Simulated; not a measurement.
A set of 12 reactions (hydrolysis), with CCSD(T)/CBS values in kJ/mol:

```json
{"reaction": "`[F][Ga]([SH])[Cl]` + H₂O → `[OH][Ga]([SH])[Cl]` + H–F", "ΔE": "19.1"}
{"reaction": "`CO[Si]Br` + H₂O → `O[Si]Br` + CH₃OH", "ΔE": "10.2"}
{"reaction": "`[NH2][AlH][SiH]1[SiH2]S1` + H₂O → `[NH2][AlH][OH]` + `[SiH2]1[SiH2]S1`", "ΔE": "-105.1"}
{"reaction": "`CB(F)O[SiH3]` + H₂O → `OB(F)O[SiH3]` + CH₄", "ΔE": "-119.6"}
{"reaction": "`B/C=C(\\C)S` + H₂O → `C/C(S)=C/O` + BH₃", "ΔE": "114.7"}
{"reaction": "`[OH][Ti]([OH])([OH])[Br]` + H₂O → `[OH][Ti]([OH])([OH])[OH]` + HBr", "ΔE": "43.9"}
{"reaction": "`[NH2][Ti]([OH])([Cl])[Cl]` + H₂O → `[NH2][Ti]([OH])([OH])[Cl]` + HCl", "ΔE": "36.1"}
{"reaction": "`CCCC(C)CC` + H₂O → `CCCC(C)O` + `CC`", "ΔE": "37.2"}
{"reaction": "`CO[SiH](F)[O][GeH3]` + H₂O → `O[SiH](F)[O][GeH3]` + CH₃OH", "ΔE": "3.8"}
{"reaction": "`CBC(C)F` + H₂O → `CBO` + `CCF`", "ΔE": "-143.1"}
{"reaction": "`BC(N)=[Se]` + H₂O → `BC(O)=[Se]` + NH₃", "ΔE": "63.4"}
{"reaction": "`BCC[SiH2]Cl` + H₂O → `OCC[SiH2]Cl` + BH₃", "ΔE": "92.1"}
```

Program: an electronic-structure code. Geometries: PBE0-D4/def2-TZVP. ΔE: electronic, gas phase. CBS: MP2 limit from def2 TZ/QZ plus the TZ coupled-cluster correction, frozen cores. This one scheme is used for every species. Double bonds are as drawn, so ΔE can hold a change between cis and trans. DFT in def2-TZVPP. B3LYP here is the variant with VWN-RPA as its local correlation; programs differ in this. For Br, Ga, Ge, Se, Ti outer-core shells are correlated without core-valence functions, which leaves a few kJ/mol of doubt a bond. Scalar relativity is left out up to krypton. One conformer a species, not always the lowest. Close contacts that the SMILES don't draw, and that count in the energies: Se···B 2.27 Å in `BC(N)=[Se]`.

Give the mean, mean absolute and largest difference (level minus CCSD(T)/CBS, kJ/mol) for: r2SCAN-D4, B3LYP-D4, ωB97X-V, B2PLYP, PBE, r2SCAN, B3LYP, HF/def2-TZVPP, SCS-MP2/def2-TZVPP, HF/def2-QZVPP, MP2/def2-QZVPP, SCS-MP2/def2-QZVPP, MP2/CBS(def2), CCSD/CBS(def2). (Estimate.)

The program gave:
| level | mean | mean absolute | largest |
| --- | --- | --- | --- |
| r2SCAN-D4 | -3.0 | 4.4 | -12.7 |
| B3LYP-D4 | -4.0 | 4.9 | -12.9 |
| ωB97X-V | -5.7 | 6.8 | -13.5 |
| B2PLYP | -5.9 | 6.8 | -14.6 |
| PBE | -3.1 | 6.4 | -17.8 |
| r2SCAN | -3.9 | 5.2 | -15.3 |
| B3LYP | -8.5 | 10.0 | -23.9 |
| HF/def2-TZVPP | -12.6 | 15.6 | -28.4 |
| SCS-MP2/def2-TZVPP | -4.6 | 4.8 | -12.3 |
| HF/def2-QZVPP | -12.2 | 15.5 | -30.3 |
| MP2/def2-QZVPP | 1.7 | 3.9 | 7.1 |
| SCS-MP2/def2-QZVPP | -2.6 | 3.2 | -12.3 |
| MP2/CBS(def2) | 3.1 | 4.5 | 9.1 |
| CCSD/CBS(def2) | -1.8 | 2.5 | -5.3 |

The largest T1 diagnostic in the set is 0.024, for `[NH2][Ti]([OH])([Cl])[Cl]` (customary mark 0.02).

CCSD(T)/CBS is a level of theory with its own doubt, and the functionals carry their triple-zeta basis error, so these figures describe this set and don't rank the functionals.

Wall-clock times of runs on species here (2 to 23 atoms): PBE0-D4/def2-TZVPP single point (35 runs), 0.15 to 9.6 s each on 2 to 8 threads, plus one NVIDIA H100 GPU for 3 of the runs; CCSD(T)/def2-QZVPP single point (12 runs), 0.75 s to 4.8 min each on 2 threads, plus one NVIDIA H100 GPU for 3 of the runs; CCSD(T)/def2-TZVPP single point (35 runs), 0.25 s to 4.7 min each on 2 to 8 threads, plus one NVIDIA H100 GPU for 6 of the runs; PBE0-D4/def2-TZVP vibrational analysis (29 runs), 0.8 s to 8.7 min each on 2 to 8 threads, plus one NVIDIA H100 GPU for 2 of the runs. They ran on various AMD EPYC, Arm Neoverse and Intel Xeon processors (where recorded). Some hosts and some GPUs were shared, and the program was a development build.
